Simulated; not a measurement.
Reactions of CH$_{3}$F$_{3}$Si, SMILES `C[Si](F)(F)F`.

Computed with an electronic-structure code on PBE0-D4/def2-TZVP structures; ΔE is electronic, products minus reactants. CCSD(T)/CBS adds triple-zeta CCSD(T) − MP2 to the extrapolated MP2 energy (def2 sets, frozen cores). This one scheme is used for every species, atoms too. No spin–orbit coupling; open shells (•) take unrestricted orbitals. Spin–orbit coupling would lower the free atoms: a little for F. Each species was taken in one conformer, which may not be the lowest.

(1) Order these by ΔE at CCSD(T)/CBS, lowest first. (Estimate.)
A. `C[Si](F)(F)F` + `OC1NCS1` → `CN1CSC1O` + `F[SiH](F)F`
B. `C[Si](F)(F)F` + `CC1=CN1` → `C[Si](C)(F)F` + `FC1=CN1`
C. `C[Si](F)(F)F` + H₂ → `C[SiH](F)F` + H–F
D. `C[Si](F)(F)F` + `O=C=N[SiH2]F` → `O=C=N[Si](F)(F)F` + `C[SiH2]F`
E. `C[Si](F)(F)F` + `F[C](F)F`• → `[CH2][Si](F)(F)F`• + `FC(F)F`
F. `C[Si](F)(F)F` + `O[Si]O` → `CO[Si]O` + `F[SiH](F)F`
G. `C[Si](F)(F)F` + `OC[SiH](F)F` → `F[SiH](F)[Si](F)(F)F` + `CCO`
H. `C[Si](F)(F)F` + F• → `[CH2][Si](F)(F)F`• + H–F

Largest T1 diagnostic: 0.015, for `O=C=N[SiH2]F`.

Answers

(1) H (-133.7 kJ/mol), E (-16.6 kJ/mol), D (+15.0 kJ/mol), A (+50.2 kJ/mol), G (+69.8 kJ/mol), F (+115.7 kJ/mol), C (+140.8 kJ/mol), B (+235.6 kJ/mol).

Wall-clock times of runs on species here: PBE0-D4/def2-TZVP vibrational analysis (19 runs), 0.15 s to 4.6 min each. They ran on 2 to 4 threads of various AMD EPYC, Arm Neoverse and Intel Xeon processors (where recorded). Some shared hosts; development build.
